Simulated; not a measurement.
A set of 12 reactions (ligand exchange), with CCSD(T)/CBS values in kJ/mol:

| reaction | ΔE |
| --- | --- |
| `B/C(O)=C(\O)F` + `OBF` → `BOBF` + `O/C=C(\O)F` | -58.9 |
| `CB(N)O` + CH₃NH₂ → `CNB(C)N` + H₂O | 21.1 |
| `C[SiH2]C(F)Cl` + `O[AsH2]` → `C[SiH2][AsH]O` + `FCCl` | -41.2 |
| `[OH][AlH][CH2]S` + H–F → `[F][AlH][CH2]S` + H₂O | -44.7 |
| `C[SiH](O)O[Si](C)(O)O` + NH₃ → `C[SiH](N)O` + `C[Si](O)(O)O` | 68.3 |
| `[AlH2][SiH2]O[SiH3]` + `CCCS` → `CCC[S][AlH2]` + `[SiH3]O[SiH3]` | -128.3 |
| `[CH3][GeH2][AlH][C]#N` + H₂Te → `[CH3][GeH2][TeH]` + `N#[C][AlH2]` | -44.1 |
| `N[Si@H](F)S[Si@@H](N)O` + H₂S → `N[SiH](O)S` + `N[SiH](F)S` | 15.7 |
| `CCB(F)Cl` + H₂S → `CCB(S)Cl` + H–F | 61.9 |
| `C[O][In]([CH3])[SH]` + CH₃OH → `C[O][In]([CH3])[O]C` + H₂S | 66.0 |
| `C[NH][GeH2][F]` + CH₃NH₂ → `C[NH][GeH2][NH]C` + H–F | 59.0 |
| `FC([SiH3])[SiH2]Cl` + `[SH][GeH3]` → `Cl[SiH2][S][GeH3]` + `FC[SiH3]` | -76.7 |

Program: an electronic-structure code. Geometries: PBE0-D4/def2-TZVP. ΔE: electronic, gas phase. CCSD(T)/CBS adds triple-zeta CCSD(T) − MP2 to the extrapolated MP2 energy (def2 sets, frozen cores). This one scheme is used for every species. Double bonds are as drawn, so ΔE can hold a change between cis and trans. DFT in def2-TZVPP. B3LYP here is the variant with VWN-RPA as its local correlation; programs differ in this. Elements past krypton have def2 core potentials. For As, Ge, In, Te outer-core shells are correlated without core-valence functions, which leaves a few kJ/mol of doubt a bond. Scalar relativity is left out up to krypton. One conformer a species, not always the lowest.

Give the mean, mean absolute and largest difference (level minus CCSD(T)/CBS, kJ/mol) for: PBE-D4, PBE0-D4, B3LYP-D4, B2PLYP, PBE0, B3LYP, HF/def2-TZVPP, MP2/def2-TZVPP, SCS-MP2/def2-TZVPP, CCSD/def2-TZVPP, CCSD(T)/def2-TZVPP, MP2/def2-QZVPP, SCS-MP2/def2-QZVPP, MP2/CBS(def2). (Estimate.)

Computed: 
| level | mean | mean absolute | largest |
| --- | --- | --- | --- |
| PBE-D4 | 5.2 | 7.5 | 29.3 |
| PBE0-D4 | 3.9 | 5.4 | 16.8 |
| B3LYP-D4 | 3.9 | 4.2 | 10.2 |
| B2PLYP | 2.8 | 4.4 | 14.7 |
| PBE0 | 4.2 | 7.3 | 15.0 |
| B3LYP | 4.9 | 7.9 | 22.7 |
| HF/def2-TZVPP | 2.6 | 13.4 | 36.1 |
| MP2/def2-TZVPP | -1.2 | 3.4 | -9.2 |
| SCS-MP2/def2-TZVPP | -0.1 | 2.9 | -6.0 |
| CCSD/def2-TZVPP | 2.2 | 3.9 | 11.2 |
| CCSD(T)/def2-TZVPP | 2.2 | 2.2 | 5.8 |
| MP2/def2-QZVPP | -2.5 | 4.0 | -10.8 |
| SCS-MP2/def2-QZVPP | -1.3 | 3.3 | -7.7 |
| MP2/CBS(def2) | -3.5 | 5.0 | -11.8 |

The largest T1 diagnostic in the set is 0.015, for `C[O][In]([CH3])[O]C` (customary mark 0.02).

CCSD(T)/CBS is a level of theory with its own doubt, and the functionals carry their triple-zeta basis error, so these figures describe this set and don't rank the functionals.

Wall times of runs on species here (2 to 18 atoms): PBE-D4/def2-TZVPP single point (42 runs), 0.2 to 16 s each on 2 to 4 threads, plus one NVIDIA H100 GPU for 5 of the runs; B3LYP-D4/def2-TZVPP single point (42 runs), 0.25 to 14 s each on 2 to 4 threads, plus one NVIDIA H100 GPU for 5 of the runs; PBE0-D4/def2-TZVP relaxation (41 runs), 0.6 s to 1.7 min each on 2 to 4 threads, plus one NVIDIA H100 GPU for 5 of the runs; PBE0-D4/def2-TZVP vibrational analysis (31 runs), 0.8 s to 5.5 min each on 2 to 4 threads, plus one NVIDIA H100 GPU for 2 of the runs. They ran on various AMD EPYC, Arm Neoverse and Intel Xeon processors (where recorded). Some hosts and some GPUs were shared, and the program was a development build.
